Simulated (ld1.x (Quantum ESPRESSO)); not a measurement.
francium: TM pseudisation with LDA (PZ), scalar-relativistic reference atom.

- Element: francium (Fr)
- Generator: ld1.x (Quantum ESPRESSO) 7.5
- Type: norm-conserving Troullier–Martins (Kleinman–Bylander form)
- Functional: LDA (PZ)
- Relativity: scalar-relativistic
- Frozen core: [Rn]
- Valence charge: 1
- Reference configuration: 6d0 7s0 7p1
- Partial waves: 7s (bound, empty): rc 4.20 bohr; 7p (bound): rc 4.20 bohr; 6d (bound, empty): rc 4.20 bohr
- Local potential: all-electron potential smoothed inside 3.90 bohr (lloc = -1)
- Core correction: Bessel-smoothed model core inside 2.25 bohr

All-electron outer shells of the reference configuration (LDA (PZ), scalar-relativistic, ld1.x):

| shell | level (eV) | outermost node (bohr) | outermost maximum (bohr) |
| --- | --- | --- | --- |
| 6s | -30.19 | 0.88 | 1.58 |
| 6p | -13.78 | 1.01 | 1.93 |
| 7s | -3.11 | 2.11 | 4.36 |
| 7p | -1.30 | 2.77 | 6.83 |
| 6d | -1.13 | 1.28 | 3.61 |

Task: Does the generator finish with these settings?

Result: Yes, a potential is produced and its reference levels are reproduced.

Task: Estimate the cutoffs (Ry, on a coarse ladder) from which the occupation-weighted sum of valence levels, in a spherical-Bessel basis at the reference potential, stays within 10 and 1 mRy of its value at 400 Ry.

Result: 6 Ry and 8 Ry.

Task: Does the potential have ghost states?

Result: Ghost state, extra bound levels that the all-electron valence spectrum of the same l lacks: s at -5.3 eV. A true bound ghost makes a file unfit for plane-wave use.

Its largest configuration-test error is -24 meV (6d0 7s1 7p0). 1 of 6 tests not solved or not reliable. Not counted: 6d0 7s1 7p0 (spin-polarised) (solver errors, printed error -1.1 eV).

Run time: the run behind this needed 1.6 s (wall time) on one thread (processor not recorded).
